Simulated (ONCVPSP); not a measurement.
# curium (Cm), ONCV: configuration errors across variants

ONCVPSP 4.0.1 input, shortened (lines: element, Z, core and valence counts, functional; n l f; lmax; l rc ep ncon nbas qcut; lloc lpopt rc5 dvloc0; l nproj debl; icmod fcfact rcfact), PBEsol, fully relativistic:

```
  Cm 96.00   13    5  -116133      upf
    1    0    2.00
    2    0    2.00
    2    1    6.00
    3    0    2.00
    3    1    6.00
    3    2   10.00
    4    0    2.00
    4    1    6.00
    4    2   10.00
    4    3   14.00
    5    0    2.00
    5    1    6.00
    5    2   10.00
    5    3    7.00
    6    0    2.00
    6    1    6.00
    6    2    1.00
    7    0    2.00
    3
    0    2.50    0.00    4    8    4.30
    1    2.90    0.00    5   10    4.90
    2    3.40    0.00    5    9    3.70
    3    1.10    0.00    4    8    9.80
    4    5    0.80    1.00
    0    2    1.90
    1    1    2.90
    2    2    1.70
    3    2    0.60
    0    0.00    0.00
```

Open shells are filled in proportion to 2j + 1.

All-electron excitation energies from the reference (eV): (1) 5f7 6s2 6p6 6d1 7s1 7.189; (2) 5f7 6s2 6p6 6d1 7s0 20.003; (3) 5f7 6s2 6p6 6d0 7s2 5.260.

A true bound ghost makes a file unfit for plane-wave use even where its test errors are small: the radial tests pick states by their node count and pass the ghost by.

Errors AE − PS in meV (a dash: test not solved or not reliable):

| change | (1) | (2) | (3) | bound ghosts | GHOST(+) flags above zero |
| --- | --- | --- | --- | --- | --- |
| base | -0.4 | -2.9 | -4.8 | s, p3/2, d5/2, p1/2, d3/2 | s, f7/2 |
| p: qcut 2.9 | -0.5 | -3.4 | -5.6 | s, p3/2, d5/2, p1/2, d3/2 | s, f7/2 |
| p: qcut 3.6 | -0.5 | -3.0 | -4.9 | s, p3/2, d5/2, p1/2, d3/2 | s, f7/2 |
| p: qcut 3.8 | -0.5 | -2.9 | -4.8 | s, p3/2, d5/2, p1/2, d3/2 | s, f7/2 |
| p: qcut 4.4 | -0.4 | -2.9 | -4.8 | s, p3/2, d5/2, p1/2, d3/2 | s, f7/2 |
| p: qcut 5.3 | -0.4 | -2.9 | -4.7 | s, p3/2, d5/2, p1/2, d3/2 | s, f7/2 |
| p: qcut 6.3 | -0.5 | -3.0 | -4.7 | s, p3/2, d5/2, p1/2, d3/2 | s, f7/2 |
| p: qcut 7 | -0.5 | -3.1 | -4.5 | s, p3/2, d5/2, p1/2, d3/2 | s, f7/2 |
| p: qcut 7.3 | -0.5 | -3.2 | -4.3 | s, p3/2, d5/2, p1/2, d3/2 | s, f7/2 |

Q: Give the same row for: p: qcut 5.8.

A: -0.5, -3.0, -4.7; bound ghosts: s, p3/2, d5/2, p1/2, d3/2; GHOST(+) flags above zero: s, f7/2.

Cost: 10 timed runs behind this took 9.7 to 10 s of wall time each (median 10 s), on one thread (processor not recorded).
